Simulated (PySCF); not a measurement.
Si(All)(F)(H)2 (C3H7FSi), SMILES C=CC[SiH2]F.

Geometry: B3LYP-D3(BJ)/def2-SVP. Other conformers were not sampled.

Two levels are set side by side: PBE/def2-TZVP (PySCF) and HF/def2-TZVP (PySCF). Same geometry, gas phase. Differences are taken from unrounded values.

```tsv
quantity	HF
orbital gap (eV)	13.10
highest occupied level (eV)	-9.79
lowest empty level (eV)	3.31
dipole moment (D)	1.64
mean polarisability (bohr³)	58.1
```

**Question.** What does PBE give, and how far is it from HF? (The exact figures need the calculation; the answer reports its results.)

**Answer.** 
| quantity | PBE | PBE minus HF |
|---|---|---|
| orbital gap (eV) | 5.04 | -8.06 |
| highest occupied level (eV) | -6.29 | 3.50 |
| lowest empty level (eV) | -1.25 | -4.56 |
| dipole moment (D) | 1.42 | -0.22 |
| mean polarisability (bohr³) | 63.6 | 5.5 |

Without exact exchange PBE keeps part of each electron's self-repulsion, which lifts occupied levels and narrows the gap. Loosely held outer electrons make PBE densities more polarisable. Differences between two approximate levels are no errors against the true value.

Rough cost on one machine, each run with all the roots and properties that it gave: HF against PBE about 1/3.
